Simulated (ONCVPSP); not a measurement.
# Pseudopotential generation for gold: ONCV, LDA (Perdew-Wang 92), scalar-relativistic.

The input file (ONCVPSP 4.0.1):

```
# ATOM AND REFERENCE CONFIGURATION
# atsym  z   nc   nv     iexc    psfile
  Au 79.00   10    4  -001012      upf
#
#   n    l    f
    1    0    2.00
    2    0    2.00
    2    1    6.00
    3    0    2.00
    3    1    6.00
    3    2   10.00
    4    0    2.00
    4    1    6.00
    4    2   10.00
    4    3   14.00
    5    0    2.00
    5    1    6.00
    5    2   10.00
    6    0    1.00
#
# PSEUDOPOTENTIAL AND OPTIMIZATION
# lmax
    2
#
#   l,   rc,      ep,       ncon, nbas, qcut
    0    1.35    0.00    5    8    8.90
    1    1.70    0.00    4    7    9.00
    2    2.05    0.00    3    7    7.50
#
# LOCAL POTENTIAL
# lloc, lpopt,  rc(5),   dvloc0
    4    3    0.95    0.00
#
# VANDERBILT-KLEINMAN-BYLANDER PROJECTORs
# l, nproj, debl
    0    2    0.50
    1    2    2.20
    2    3    1.40
#
# MODEL CORE CHARGE
# icmod, fcfact, rcfact
    1    0.35    0.00
#
# LOG DERIVATIVE ANALYSIS
# epsh1, epsh2, depsh
   -5.00    5.00    0.04
#
# OUTPUT GRID
# rlmax, drl
    6.00    0.01
#
# TEST CONFIGURATIONS
# ncnf
    4
# nvcnf
#   n    l    f
    4
    5    0    2.00
    5    1    6.00
    5    2   10.00
    6    0    0.00
#
    4
    5    0    2.00
    5    1    6.00
    5    2    9.00
    6    0    0.00
#
    4
    5    0    2.00
    5    1    6.00
    5    2    8.00
    6    0    0.00
#
    4
    5    0    2.00
    5    1    6.00
    5    2   10.00
    6    0    0.50
#
```

Command:

```bash
oncvpsp.x < Au.dat > Au.out
```

Resulting log (shortened: citation, most of the input echo, consistency checks and plot data are left out):

```
ONCVPSP  (Optimized Norm-Conservinng Vanderbilt PSeudopotential)
scalar-relativistic version 4.0.1

#   n    l    f        energy (Ha)
    1    0    2.00    -2.9665394E+03
    2    0    2.00    -5.2345781E+02
    2    1    6.00    -4.5265582E+02
    3    0    2.00    -1.2353693E+02
    3    1    6.00    -1.0300644E+02
    3    2   10.00    -8.1053434E+01
    4    0    2.00    -2.6789324E+01
    4    1    6.00    -2.0056086E+01
    4    2   10.00    -1.1975378E+01
    4    3   14.00    -2.9980874E+00
    5    0    2.00    -3.9974981E+00
    5    1    6.00    -2.2071868E+00
    5    2   10.00    -2.6150086E-01
    6    0    1.00    -2.2354007E-01

Reference configufation results
  iterations    29
  all-electron total energy (Ha)   -1.90013644D+04

Begin loop to  construct optimized pseudo wave functions
and semi-local pseudopoentials for all angular momenta

Calculating optimized projector #   1

 for l=   0

    Fraction of norm inside rc  0.913679
    Optimizing pswf for qcut=   8.89 a_B^-1,  ecut=  39.55 Ha
    Residual kinetic energy error=  2.59D-04 Ha
 ERROR pspot:  first pseudo wave function has node,          program will stop
 ERROR pspot: try changing psp parameters for this l
```

The run stopped because the optimised pseudo-wave of the first projector has a node, so the radial equation cannot be inverted for a potential.

The run took about 0.2 s on one core of a shared server CPU.
